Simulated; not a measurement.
Gas-phase electronic energies from the program, PBE0-D4/def2-TZVP geometries. CCSD(T)/CBS is the MP2 limit (def2-TZVPP, def2-QZVPP) plus CCSD(T) − MP2 in def2-TZVPP, frozen cores. This one scheme is used for every species. Functionals use def2-TZVPP. Elements past krypton have def2 core potentials. For Sb outer-core shells are correlated without core-valence functions, which leaves a few kJ/mol of doubt a bond. One conformer a species, not always the lowest.

`CB[CH2][SbH2]` + CH₃OH → `CBCOC` + stibine  (substitution at a C–Sb bond)

`CB[CH2][SbH2]`:

Cartesian coordinates in Å:
```
C 0.314 0.755 1.321
B 0.024 -0.579 0.556
C 0.645 -0.921 -0.806
Sb -0.971 -0.119 -2.062
H -0.592 1.219 1.721
H 0.920 0.499 2.201
H 0.869 1.501 0.746
H -0.712 -1.391 1.054
H 1.528 -0.361 -1.119
H 0.719 -1.969 -1.092
H -0.602 1.513 -1.710
H -2.142 -0.147 -0.810
```

CH₃OH:

Cartesian coordinates in Å:
```
C 0.160 -0.135 -0.288
O -0.234 -0.063 1.063
H 0.763 -1.037 -0.398
H 0.772 0.723 -0.592
H -0.696 -0.213 -0.970
H -0.765 0.726 1.184
```

`CBCOC`:

Z-matrix (Å, degrees):
```
C
B 1 1.550
H 1 1.091 2 113.9
H 1 1.102 2 105.3 3 -116.3
H 1 1.092 2 114.0 3 128.5
C 2 1.558 1 123.6 3 21.3
H 2 1.203 1 120.9 3 -161.2
O 6 1.405 2 114.4 1 -1.8
H 6 1.108 2 108.4 1 122.5
H 6 1.108 2 107.8 1 -125.6
C 8 1.399 6 112.8 2 -179.6
H 11 1.100 8 111.5 6 60.4
H 11 1.100 8 111.6 6 -60.6
H 11 1.091 8 107.8 6 179.9
```

`[SbH3]`:

Cartesian coordinates in Å:
```
Sb -0.211 -0.344 -0.598
H -0.777 -0.707 0.972
H -0.415 1.330 -0.329
H 1.403 -0.278 -0.045
```

```json
{"level": "PBE-D4", "ΔE (kcal/mol)": "19.9"}
{"level": "PBE0-D4", "ΔE (kcal/mol)": "19.9"}
{"level": "PBE0", "ΔE (kcal/mol)": "18.9"}
{"level": "HF/def2-TZVPP", "ΔE (kcal/mol)": "13.9"}
{"level": "MP2/def2-TZVPP", "ΔE (kcal/mol)": "24.2"}
{"level": "SCS-MP2/def2-TZVPP", "ΔE (kcal/mol)": "21.7"}
{"level": "MP2/def2-QZVPP", "ΔE (kcal/mol)": "25.3"}
{"level": "SCS-MP2/def2-QZVPP", "ΔE (kcal/mol)": "22.8"}
```

**Question.** What does CCSD(T)/CBS give? (Best estimate.)

**Answer.** Computed: +22.7 kcal/mol. The listed levels differ from it by -2.8, -2.8, -3.8, -8.8, 1.5, -1.0, 2.6, 0.1 kcal/mol.

Largest T1 diagnostic among the species: 0.014.

In def2-TZVPP, CCSD(T) changes the Hartree–Fock value by +6.9 kcal/mol (the triples alone add +1.1 kcal/mol) and MP2 changes it by +10.3 kcal/mol. The D4 term adds +1.8 kcal/mol with B3LYP and +0.9 kcal/mol with PBE0; it sums over pairs of atoms, weighted by their polarisabilities, and B3LYP, whose exchange is more repulsive, gets the larger term.

B3LYP here is the variant with VWN-RPA as its local correlation; programs differ in this.

CCSD(T)/CBS has its own doubt, a few kJ/mol and more with outer-core shells, so smaller differences from it don't rank the levels.

Wall-clock times of runs on species here (4 to 14 atoms): PBE-D4/def2-TZVPP single point (4 runs), 0.4 to 2.2 s each on 2 to 4 threads; PBE0-D4/def2-TZVPP single point (4 runs), 0.35 to 2.4 s each on 2 to 4 threads; PBE0-D4/def2-TZVP vibrational analysis (2 runs), 3.5 to 29 s each on 2 threads; MP2/def2-QZVPP single point (2 runs), 18 to 22 s each on 4 threads; CCSD(T)/def2-QZVPP single point (2 runs), 8.5 to 87 s each on 2 threads; CCSD(T)/def2-TZVPP single point (4 runs), 5.5 s to 3.1 min each on 2 to 4 threads. They ran on Arm Neoverse V2 or Intel Xeon Platinum 8488C (where recorded). Some hosts were shared, and the program was a development build.
